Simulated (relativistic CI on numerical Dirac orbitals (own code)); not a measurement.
## Charge states of neptunium

Method of calculation: Dirac-Coulomb-Breit CI, KLI orbitals optimised for each configuration, QED by a radiative potential, valence Slater integrals scaled by 0.9 (own radial code, finite nucleus).

Each species is treated in one configuration, given outside its closed core. Radial values are for the open shell of highest l, unscaled and averaged over j; ζ includes the Breit term. Labels give the leading LS character, summed over repeated terms.

| Ion | Configuration | Its lowest level | LS weight (%) | Next level | E (cm⁻¹) | ⟨r⟩ (bohr) | ⟨r²⟩ (bohr²) | ζ (cm⁻¹) |
| --- | --- | --- | --- | --- | --- | --- | --- | --- |
| Np²⁶⁺ | 4d¹⁰4f¹⁴5s²5p⁵ | ²P°3/2 | 100 | ²P°1/2 | 575540 | 0.6696 | 0.5014 | 383500 |
| Np²⁷⁺ | 4d¹⁰4f¹⁴5s²5p⁴ | ³P2 | 69 | ¹S0 | 43857 | 0.6649 | 0.4944 | 390500 |
| Np²⁸⁺ | 4d¹⁰4f¹⁴5s²5p³ | J = 3/2 (mixed) | 48 | ⁴S°3/2 | 563400 | 0.6602 | 0.4875 | 397500 |
| Np²⁹⁺ | 4d¹⁰4f¹⁴5s²5p² | ³P0 | 70 | ³P1 | 578820 | 0.6556 | 0.4807 | 404600 |
| Np³⁰⁺ | 4d¹⁰4f¹⁴5s²5p | ²P°1/2 | 100 | ²P°3/2 | 617710 | 0.651 | 0.4741 | 411700 |
| Np³¹⁺ | 4d¹⁰4f¹⁴5s² | ¹S0 | 100 |  |  |  |  |  |
| Np³²⁺ | 4d¹⁰4f¹⁴5s | ²S1/2 | 100 |  |  | 0.5959 | 0.3959 |  |
| Np³³⁺ | 4d¹⁰4f¹⁴ | ¹S0 | 100 |  |  |  |  |  |
| Np³⁴⁺ | 4d¹⁰4f¹³ | ²F°7/2 | 100 | ²F°5/2 | 99170 | 0.328 | 0.1239 | 28260 |
| Np³⁵⁺ | 4d¹⁰4f¹² | ³H6 | 95 | ³F4 | 12801 | 0.3246 | 0.1211 | 28950 |
| Np³⁶⁺ | 4d¹⁰4f¹¹ | ⁴I°15/2 | 82 | J = 9/2 (mixed) | 34391 | 0.3213 | 0.1185 | 29650 |
| Np³⁷⁺ | 4d¹⁰4f¹⁰ | ⁵I8 | 59 | J = 5 (mixed) | 46092 | 0.3181 | 0.1159 | 30370 |
| Np³⁸⁺ | 4d¹⁰4f⁹ | J = 15/2 (mixed) | 40 | J = 9/2 (mixed) | 29768 | 0.3149 | 0.1135 | 31100 |
| Np³⁹⁺ | 4d¹⁰4f⁸ | J = 6 (mixed) | 34 | J = 4 (mixed) | 13158 | 0.3119 | 0.1112 | 31840 |
| Np⁴⁰⁺ | 4d¹⁰4f⁷ | J = 7/2 (mixed) | 24 | J = 7/2 (mixed) | 68647 | 0.3089 | 0.1089 | 32590 |
| Np⁴¹⁺ | 4d¹⁰4f⁶ | J = 0 (mixed) | 41 | ⁵D1 | 83996 | 0.306 | 0.1067 | 33360 |
| Np⁴²⁺ | 4d¹⁰4f⁵ | J = 5/2 (mixed) | 36 | J = 7/2 (mixed) | 87169 | 0.3031 | 0.1046 | 34140 |
| Np⁴³⁺ | 4d¹⁰4f⁴ | J = 4 (mixed) | 46 | J = 2 (mixed) | 45468 | 0.3003 | 0.1026 | 34940 |
| Np⁴⁴⁺ | 4d¹⁰4f³ | ⁴I°9/2 | 62 | J = 3/2 (mixed) | 58332 | 0.2976 | 0.1006 | 35740 |
| Np⁴⁵⁺ | 4d¹⁰4f² | ³H4 | 80 | ³F2 | 35395 | 0.295 | 0.09876 | 36560 |
| Np⁴⁶⁺ | 4d¹⁰4f | ²F°5/2 | 100 | ²F°7/2 | 131340 | 0.2924 | 0.09693 | 37400 |
| Np⁴⁷⁺ | 4d¹⁰ | ¹S0 | 100 |  |  |  |  |  |
| Np⁴⁸⁺ | 4d⁹ | ²D5/2 | 100 | ²D3/2 | 466280 | 0.3118 | 0.1113 | 186200 |
| Np⁴⁹⁺ | 4d⁸ | ³F4 | 84 | J = 2 (mixed) | 35906 | 0.31 | 0.1101 | 188700 |

Time and hardware: 24 timed runs behind this took 0.07 to 0.19 s of wall time each (median 0.1 s), on one thread (processor not recorded).
